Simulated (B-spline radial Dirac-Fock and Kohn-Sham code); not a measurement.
# Subshell cross sections of Pa²⁺, photon energy 291 eV

System: Pa²⁺ in the configuration 1s2 2s2 2p6 3s2 3p6 3d10 4s2 4p6 4d10 4f14 5s2 5p6 5d10 5f2 6s2 6p6 6d1.

Model: a relativistic central-field model (Hartree-Slater potential of the initial state, Latter tail, multipole expansion of the photon field, Dirac-Fock thresholds). Program: a radial atomic solver. The asymmetry parameter β is from the dipole term alone. Kinetic energies are from the vacuum level. Open shells are spread statistically over j, without multiplet splitting.

```
subshell  electrons  binding (eV)  kinetic (eV)  σ (kb)      β
   5p1/2          2         266.8         24.15     103   1.25
   5p3/2          4         216.9         74.06       ?      ?
   5d3/2          4         119.3         171.7    84.8  -0.45
   5d5/2          6         111.8         179.2     141  -0.63
   5f5/2       0.86         18.81         272.2    17.0  -0.26
   5f7/2       1.14         18.20         272.8    24.1  -0.19
      6s          2         66.47         224.5    21.3   1.14
   6p1/2          2         46.05         244.9    15.3   0.00
   6p3/2          4         37.46         253.5    47.8   0.10
   6d3/2        0.4         17.15         273.9    1.04  -0.68
   6d5/2        0.6         16.77         274.2    1.77  -0.35
```

Task: What are σ and β for 5p3/2?

Result: σ = 232 kb, the largest of all subshells and 34 % of the total, and β = -0.51.

Values without a named source are computed, but for edge energies of neutral atoms, which are taken from tables.
